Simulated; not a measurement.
`N#CCBr` + `ClC=[Se]` → `ClC(=[Se])CBr` + `C#N`  (formal exchange of groups at a C–C bond)

Program: an electronic-structure code. Geometries: PBE0-D4/def2-TZVP. ΔE: electronic, gas phase. CCSD(T)/CBS is the MP2 limit (def2-TZVPP, def2-QZVPP) plus CCSD(T) − MP2 in def2-TZVPP, frozen cores. This one scheme is used for every species. DFT in def2-TZVPP. HSE06 is defined as in plane-wave codes. For Br, Se outer-core shells are correlated without core-valence functions, which leaves a few kJ/mol of doubt a bond. Scalar relativity is left out up to krypton. One conformer a species, not always the lowest.

```json
{"level": "PBE0-D4", "ΔE (kcal/mol)": "0.3"}
{"level": "HSE06", "ΔE (kcal/mol)": "1.7"}
```

Q: What does CCSD(T)/CBS give? (An estimate is asked.)

A: Computed: -2.1 kcal/mol. The listed levels differ from it by 2.4, 3.8 kcal/mol.

Largest T1 diagnostic among the species: 0.014.

Leaving LDA and LC-ωPBE aside and taking each functional with its dispersion term where it has one, the values, not all of them listed here, spread over 1.1 kcal/mol, from ωB97M-V to PBE-D4. LDA lies −1.8 kcal/mol from PBE without D4. From BLYP to BHLYP (50 % exact exchange), in def2-TZVPP and without D4, ΔE moves by −0.9 kcal/mol.

CCSD(T)/CBS has its own doubt, a few kJ/mol and more with outer-core shells, so smaller differences from it don't rank the levels.

Wall-clock times of runs on species here (3 to 7 atoms): PBE-D4/def2-TZVPP single point (4 runs), 0.35 to 4.9 s each on 2 threads; PBE0-D4/def2-TZVP vibrational analysis (4 runs), 3.6 to 81 s each on 2 threads, plus one NVIDIA H100 GPU for one of the runs. They ran on AMD EPYC 7R13 or Arm Neoverse V1 (where recorded). Some hosts and some GPUs were shared with other jobs. The program was a development build.
